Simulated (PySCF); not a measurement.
Se(OMe)(SeH) (CH4OSe2), SMILES CO[Se][SeH]. Atoms are numbered in the order given.

```xyz
8

Se     0.4960    -0.1874     0.8373
O      1.6715    -0.7199    -0.4244
C      1.2748    -1.8135    -1.2124
H      0.4075    -1.5629    -1.8508
H      2.1268    -2.0545    -1.8662
H      1.0234    -2.7018    -0.6056
Se    -1.1589     0.8714    -0.3795
H     -2.0411    -0.2987    -0.5729
```
Charge 0, spin multiplicity 1.

Geometry optimised at PBE0-D3(BJ)/def2-SVP. This is a generated structure with no PubChem entry under its InChIKey; it may be hypothetical. Other conformers were not sampled.

Two levels are set side by side: PBE/pcSseg-1 (PySCF) and PBE0/pcSseg-1 (PySCF). GIAO shifts against H2O (¹⁷O), Me2Se (⁷⁷Se), TMS (¹H), TMS (¹³C) at the same level; non-relativistic, no solvent, atoms listed together averaged. Differences are taken from unrounded values.

| quantity | PBE0 |
|---|---|
| δ(⁷⁷Se) of Se1 (ppm) | 1457.6 |
| δ(¹⁷O) of O2 (ppm) | 28.0 |
| δ(¹³C) of C3 (ppm) | 63.0 |
| δ(⁷⁷Se) of Se7 (ppm) | 149.2 |
| δ(¹H) of H8 (ppm) | 4.85 |

Problem. What does PBE give, and how far is it from PBE0? (An estimate is asked for; the answer gives what the named calculation found.)

Solution. 
| quantity | PBE | PBE minus PBE0 |
|---|---|---|
| δ(⁷⁷Se) of Se1 (ppm) | 1511.0 | 53.4 |
| δ(¹⁷O) of O2 (ppm) | 57.9 | 29.9 |
| δ(¹³C) of C3 (ppm) | 64.3 | 1.3 |
| δ(⁷⁷Se) of Se7 (ppm) | 127.3 | -21.9 |
| δ(¹H) of H8 (ppm) | 4.90 | 0.06 |

Rough cost on one machine, each run with all the roots and properties that it gave: PBE0 against PBE within a factor of 2.
